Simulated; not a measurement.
Q: These are the eigenvalues of the occupied orbitals of an atom or ion with whole-number occupations (hartree). All-electron calculation, Dirac Kohn-Sham, PBE, spin-unpolarised, spherical densities, finite nucleus; Fermi nuclear charge, rms radius of each element as measured or else 0.836 A^(1/3) + 0.57 fm. Program: a radial shooting solver on a logarithmic mesh with Libxc functionals.

orbital  eigenvalue
1s1/2     -3715.575
2s1/2     -679.2517
2p1/2     -654.2101
2p3/2     -547.3156
3s1/2     -167.6657
3p1/2     -156.2035
3p3/2     -131.9491
3d3/2     -113.2624
3d5/2     -108.2074
4s1/2     -40.69822
4p1/2     -35.60769
4p3/2     -29.47234
4d3/2     -21.21595
4d5/2     -20.07422
4f5/2      -9.28201
4f7/2      -9.00202
5s1/2      -8.29773
5p1/2      -6.42656
5p3/2      -5.11267
5d3/2      -2.40715
5d5/2      -2.22474
6s1/2      -1.23047
6p1/2      -0.76388
6p3/2      -0.59450

Which element is it, and in what charge state? The configuration may be excited. Open shells, if any, are shared by 2j + 1.

A: Z = 87, francium, charge +1: Fr+ in [Rn]. The list shows which subshells hold electrons but not how many an open one holds; the 1s level, -3715.6 hartree, gives Z - s = 86.2 by -(Z - s)^2/2, which with screening and relativity narrows Z to a few neighbours, and the depths of the outer levels then fix element, charge and occupations together.

The run behind this needed 0.22 s (wall time) on one thread (processor not recorded).
